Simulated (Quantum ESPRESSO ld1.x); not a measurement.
The californium ion Cf3+, 95 electrons, occupied as [Rn] 5f9 (the NIST ground configuration). Calculated with ld1.x of Quantum ESPRESSO 7.5: scalar-relativistic Kohn-Sham, revPBE, spin-unpolarised, spherical densities, point nucleus.

Normalised radial functions P(r) = r R(r), r in bohr:

r              6p
0.001647   0.0063
0.002557   0.0125
0.00397    0.0243
0.006115   0.0453
0.009495   0.0808
0.01474    0.1304
0.02289    0.1739
0.03526    0.1539
0.05475   -0.0010
0.08501   -0.2162
0.132     -0.1419
0.2033     0.2653
0.3157     0.1650
0.4902    -0.4606
0.7611    -0.0746
1.172      0.8243
1.82       0.7930
2.826      0.2592
4.389      0.0264

6p: eigenvalue -51.358 eV, 4 radial nodes at r = 0.0546, 0.155, 0.353, 0.786 bohr, <r> = 1.60 bohr, 90 % of the charge inside 2.29 bohr.

Run time: the calculation behind this took 0.92 s (wall time) on one thread of Intel Xeon at 2.6 GHz. The host was shared with other jobs, which can slow a run.
